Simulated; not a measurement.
Reactions of CH3FO2 (`OC(O)F`).

Program: an electronic-structure code. Geometries: PBE0-D4/def2-TZVP. ΔE: electronic, gas phase. CCSD(T)/CBS adds triple-zeta CCSD(T) − MP2 to the extrapolated MP2 energy (def2 sets, frozen cores). This one scheme is used for every species. Each species was taken in one conformer, which may not be the lowest.

Q: Order these by ΔE at CCSD(T)/CBS, lowest first. (Best estimate.)
A. `OC(O)F` + `C=N` → `C=NC(O)O` + H–F
B. `OC(O)F` + H₂ → `OCF` + H₂O
C. `OC(O)F` + `[SiH3]S` → `OC(F)S[SiH3]` + H₂O

A: B (-49.5 kJ/mol), A (-13.8 kJ/mol), C (+10.7 kJ/mol).

Largest T1 diagnostic: 0.013, for `C=NC(O)O`.

Wall times of runs on species here: PBE0-D4/def2-TZVP vibrational analysis (9 runs), 0.15 s to 2.7 min each. They ran on 2 to 4 threads of Arm Neoverse V1 or Arm Neoverse V2 (where recorded). Some shared hosts; development build.
